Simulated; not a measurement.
Reactions of `[SiH3][SbH][Cl]`.

Program: an electronic-structure code. Geometries: PBE0-D4/def2-TZVP. ΔE: electronic, gas phase. CCSD(T)/CBS adds triple-zeta CCSD(T) − MP2 to the extrapolated MP2 energy (def2 sets, frozen cores). This one scheme is used for every species. No spin–orbit coupling; open shells (•) take unrestricted orbitals. def2 core potentials past Kr. For Br, In, Sb outer-core shells are correlated without core-valence functions, which leaves a few kJ/mol of doubt a bond. Scalar relativity is left out up to krypton. Each species was taken in one conformer, which may not be the lowest.

| reaction | CCSD(T)/CBS(def2) (eV) |
| --- | --- |
| `[SiH3][SbH][Cl]` + `[OH][In]([OH])[OH]` → `[OH][In]([OH])[O][SiH3]` + `[Cl][SbH2]` | -0.67 |
| `[SiH3][SbH][Cl]` + CH₃OH → `C[O][SbH][SiH3]` + HCl | 0.71 |
| `[SiH3][SbH][Cl]` + `NN[SiH3]` → `NN([SiH3])[SiH3]` + `[Cl][SbH2]` | -0.19 |
| `[SiH3][SbH][Cl]` + `BOCO` → `BOCO[SiH3]` + `[Cl][SbH2]` | -0.48 |
| `[SiH3][SbH][Cl]` + `O[SiH2][SiH2]O` → `O[SiH2][SiH2]O[SiH3]` + `[Cl][SbH2]` | ? |
| `[SiH3][SbH][Cl]` + `F[C](F)F`• → `[SiH3][Sb][Cl]`• + trifluoromethane | -1.99 |
| `[SiH3][SbH][Cl]` + `CS[Si]O` → `CS[Si]O[SiH3]` + `[Cl][SbH2]` | ? |
| `[SiH3][SbH][Cl]` + `CCBr` → `[SiH3]CCBr` + `[Cl][SbH2]` | 0.47 |

Fill in the missing values. (An estimate is asked.)

The calculation gave: `[SiH3][SbH][Cl]` + `O[SiH2][SiH2]O` → `O[SiH2][SiH2]O[SiH3]` + `[Cl][SbH2]`: -0.68 eV; `[SiH3][SbH][Cl]` + `CS[Si]O` → `CS[Si]O[SiH3]` + `[Cl][SbH2]`: -0.57 eV.

Largest T1 diagnostic: 0.017, for `[OH][In]([OH])[OH]`.

Wall times of runs on species here (2 to 13 atoms): PBE0-D4/def2-TZVP relaxation (20 runs), 0.65 s to 3.7 min each; PBE0-D4/def2-TZVP vibrational analysis (19 runs), 1.5 s to 4.6 min each. They ran on 2 to 4 threads of various AMD EPYC, Arm Neoverse and Intel Xeon processors (where recorded). Some hosts were shared, so the times are rough. The program was a development build.
